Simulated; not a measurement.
The gradient vanishes at this geometry of Ga(Me)2(NH2).

```xyz
12

Ga     0.1381    -0.0026    -0.0014
C     -0.7401    -0.1807     1.7511
H     -0.0138    -0.2839     2.5590
H     -1.3960    -1.0549     1.7657
H     -1.3637     0.6924     1.9597
C     -0.7685     0.2099    -1.7354
H     -1.4258    -0.6408    -1.9328
H     -0.0556     0.2898    -2.5577
H     -1.3942     1.1061    -1.7355
N      1.9627    -0.0378    -0.0202
H      2.5218     0.0438    -0.8525
H      2.5353    -0.1415     0.8003
```
Charge 0, spin multiplicity 1.

### Question
Minimum or saddle, according to PBE0/def2-TZVP, restricted?

### Answer
Minimum. Modes (cm⁻¹): 42, 50, 144, 156, 168, 283, 424, 545, 593, 646, 675, 690 (the lowest ones).
